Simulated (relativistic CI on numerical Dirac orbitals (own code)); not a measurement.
**At⁶⁹⁺: computed level list**

These numbers are calculated, not measured: Dirac-Coulomb-Breit CI, KLI orbitals optimised for each configuration, model QED (radiative potential, 1s self-energy scaled to tabulated hydrogen-like ionisation energies), unscaled Slater integrals (own radial code, finite nucleus).

CI space (outside the closed core [Ne]): 3s2 3p4, 3s2 3p3 3d, 3s 3p5, 3p6, 3s 3p4 3d, 3s 3p3 3d2, 3p5 3d, 3s2 3p2 3d 4p, 3s2 3p3 4s, 3s 3p3 3d 4s, 3p5 4s, 3s2 3p3 4p, 3p5 4p, 3s2 3p3 4d, 3s2 3p3 4f, 3s 3p4 4s, 3p4 3d 4p, 3s 3p4 4p, 3s 3p4 4d, 3s 3p4 4f, 3s2 3p3 5s, 3s2 3p3 5p, 3s2 3p2 4s 4p, 3s2 3p3 5d, 3s2 3p3 5f, 3s2 3p3 5g, 3s 3p3 4s2, 3s 3p4 5s, 3s2 3p2 3d2, 3s2 3p 3d3, 3s 3p2 3d3, 3s2 3p 3d2 4s, 3s2 3p 3d2 4p, 3s2 3p 3d2 4d, 3p4 3d2, 3p3 3d3, 3p3 3d2 4s, 3p3 3d2 4p, 3p3 3d2 4d, 3s2 3p2 3d 4s, 3s 3p2 3d2 4s, 3s2 3p 3d 4s2, 3s2 3p 3d 4s 4p, 3s2 3p 3d 4s 4d, 3p4 3d 4s, 3p3 3d 4s2, 3p3 3d 4s 4p, 3p3 3d 4s 4d, 3s2 3p2 4s2, 3s 3p2 3d 4s2, 3s2 3p 4s2 4p, 3s2 3p 4s2 4d, 3s2 3p2 4p2, 3s2 3p 3d 4p2, 3s 3p2 3d 4p2, 3s2 3p 4s 4p2, 3s2 3p 4p3, 3s2 3p 4p2 4d, 3s 3p3 4s 4p, 3s 3p2 3d 4s 4p, 3s 3p2 4s2 4p, 3s 3p2 4s 4p2, 3s 3p2 4s 4p 4d. Double excitations out of closed p, d and f shells are left out; levels of such configurations are missing from the list, as are those of other unlisted configurations, and high levels can miss mixing partners. These lack a partner that the ground configuration has and come out too high: 3s2 3p3 4f, 3s 3p4 4p, 3s 3p4 4d, 3s 3p4 4f, 3s2 3p3 5s.

The lowest level is 3s2 3p4 3P_2, with 68 % of that term; Hund's rules for 3s2 3p4 give 3P with J = 2, in agreement.

| No. | Configuration | Term | J | E (10³ cm⁻¹) | % | jj configuration (%) |
| --- | --- | --- | --- | --- | --- | --- |
| 1 | 3s2 3p4 | 3P | 2 | 0.0 | 68 | 3p3/2^2 (100) |
| 2 | 3s2 3p4 | 1S | 0 | 193.9 | 65 | 3p3/2^2 (99) |
| 3 | 3p3(2P°) 3d | 3D° | 2 | 2266.4 | 32 | 3p3/2 3d3/2 (99) |
| 4 | 3p3(2P°) 3d | 3D° | 1 | 2353.6 | 35 | 3p3/2 3d3/2 (99) |
| 5 | 3p3(2P°) 3d | 3F° | 3 | 2355.1 | 27 | 3p3/2 3d3/2 (99) |
| 6 | 3p3(2P°) 3d | 3P° | 0 | 2355.3 | 64 | 3p3/2 3d3/2 (100) |
| 7 | 3p3(2P°) 3d | 3F° | 4 | 3533.5 | 51 | 3p3/2 3d5/2 (100) |
| 8 | 3p3(2D°) 3d | 3D° | 2 | 3612.9 | 34 | 3p3/2 3d5/2 (99) |
| 9 | 3p3(2P°) 3d | 3D° | 3 | 3787.8 | 45 | 3p3/2 3d5/2 (98) |
| 10 | 3p3(4S°) 3d | 3D° | 1 | 3903.5 | 33 | 3p3/2 3d5/2 (99) |
| 11 | 3p2(1S) 3d2(3F) | 3F | 2 | 4634.9 | 41 | 3p1/2^2 3d3/2^2 (99) |
| 12 | 3p2(3P) 3d2(1S) | 3P | 0 | 4885.8 | 59 | 3p1/2^2 3d3/2^2 (99) |
| 13 | 3s2 3p4 | 3P | 1 | 5533.3 | 99 | 3p1/2 3p3/2^3 (99) |
| 14 | 3s2 3p4 | 1D | 2 | 5622.1 | 67 | 3p1/2 3p3/2^3 (99) |
| 15 | 3p2(1S) 3d2(3F) | 3F | 3 | 5956.4 | 33 | 3p1/2^2 3d3/2 3d5/2 (99) |
| 16 | 3p2(1S) 3d2(3P) | 3P | 2 | 6063.4 | 23 | 3p1/2^2 3d3/2 3d5/2 (99) |
| 17 | 3p2(1S) 3d2(1G) | 1G | 4 | 6108.3 | 26 | 3p1/2^2 3d3/2 3d5/2 (99) |
| 18 | 3p2(1S) 3d2(3P) | 3P | 1 | 6116.6 | 38 | 3p1/2^2 3d3/2 3d5/2 (99) |
| 19 | 3p2(1S) 3d2(3F) | 3F | 4 | 7362.6 | 31 | 3p1/2^2 3d5/2^2 (98) |
| 20 | 3s 3p5 | 3P° | 2 | 7391.6 | 85 | 3s 3p3/2^3 (85) |
| 21 | 3p2(1S) 3d2(3P) | 3P | 2 | 7457.1 | 22 | 3p1/2^2 3d5/2^2 (99) |
| 22 | 3s 3p5 | 1P° | 1 | 7565.7 | 31 | 3p1/2 3p3/2^2 3d3/2 (49) |
| 23 | 3p3(2D°) 3d | 3F° | 2 | 7700.7 | 44 | 3p1/2 3p3/2^2 3d3/2 (98) |
| 24 | 3p2(3P) 3d2(1S) | 3P | 0 | 7714.6 | 62 | 3p1/2^2 3d5/2^2 (98) |
| 25 | 3p3(4S°) 3d | 5D° | 0 | 7716.5 | 54 | 3p1/2 3p3/2^2 3d3/2 (99) |
| 26 | 3p3(2D°) 3d | 3D° | 1 | 7743.9 | 41 | 3p1/2 3p3/2^2 3d3/2 (80) |
| 27 | 3p3(2D°) 3d | 3G° | 3 | 7777.4 | 36 | 3p1/2 3p3/2^2 3d3/2 (99) |
| 28 | 3p3(2D°) 3d | 3G° | 4 | 7847.6 | 50 | 3p1/2 3p3/2^2 3d3/2 (100) |
| 29 | 3p3(2P°) 3d | 3F° | 2 | 7985.7 | 68 | 3p1/2 3p3/2^2 3d3/2 (98) |
| 30 | 3p3(2D°) 3d | 3D° | 3 | 8122.3 | 36 | 3p1/2 3p3/2^2 3d3/2 (98) |
| 31 | 3p3(2D°) 3d | 3D° | 2 | 8207.3 | 33 | 3p1/2 3p3/2^2 3d3/2 (89) |
| 32 | 3p3(2D°) 3d | 3S° | 1 | 8273.8 | 31 | 3p1/2 3p3/2^2 3d3/2 (87) |
| 33 | 3p3(2P°) 3d | 3D° | 1 | 8394.7 | 35 | 3p1/2 3p3/2^2 3d3/2 (80) |
| 34 | 3p3(4S°) 3d | 5D° | 4 | 8929.0 | 53 | 3p1/2 3p3/2^2 3d5/2 (99) |
| 35 | 3p3(2D°) 3d | 3D° | 3 | 8929.9 | 53 | 3p1/2 3p3/2^2 3d5/2 (99) |
| 36 | 3p3(2D°) 3d | 3F° | 4 | 9050.3 | 72 | 3p1/2 3p3/2^2 3d5/2 (99) |
| 37 | 3p3(2D°) 3d | 3G° | 5 | 9077.7 | 100 | 3p1/2 3p3/2^2 3d5/2 (100) |
| 38 | 3p3(4S°) 3d | 3D° | 1 | 9094.0 | 48 | 3p1/2 3p3/2^2 3d5/2 (98) |
| 39 | 3p3(2D°) 3d | 1S° | 0 | 9116.1 | 55 | 3p1/2 3p3/2^2 3d5/2 (99) |
| 40 | 3p3(2P°) 3d | 3D° | 2 | 9263.3 | 45 | 3p1/2 3p3/2^2 3d5/2 (99) |
| 41 | 3p3(2P°) 3d | 1F° | 3 | 9328.0 | 36 | 3p1/2 3p3/2^2 3d5/2 (99) |
| 42 | 3p3(4S°) 3d | 3D° | 2 | 9361.2 | 48 | 3p1/2 3p3/2^2 3d5/2 (98) |
| 43 | 3p3(2D°) 3d | 3S° | 1 | 9388.0 | 39 | 3p1/2 3p3/2^2 3d5/2 (97) |
| 44 | 3p3(2D°) 3d | 1F° | 3 | 9441.6 | 46 | 3p1/2 3p3/2^2 3d5/2 (97) |
| 45 | 3p3(2D°) 3d | 3P° | 2 | 9464.8 | 45 | 3p1/2 3p3/2^2 3d5/2 (96) |

Energies count from the lowest computed level; ° marks odd parity. Percentages are summed over parent terms; the parents shown are those of the largest component, closed shells are left out there. Filled j subshells are mostly left out of the jj labels.

The mean weight of the leading LS term, summed over parents, in these 45 levels is 47 %, and that of the leading jj configuration (from the same eigenvectors) 96 %, so jj coupling describes them better and the LS labels are nominal.

At this charge energies of transitions that change n are usually good to better than 1 %, and those within a shell (Δn = 0) to a few per cent.

LS names give the leading component of a level, which can be under half, so a name can repeat, a term be missing and a line seem to break the LS rules.

Run time: the calculation behind this took 14 s of wall time on one thread of Arm Neoverse V2. The host was shared with other jobs.
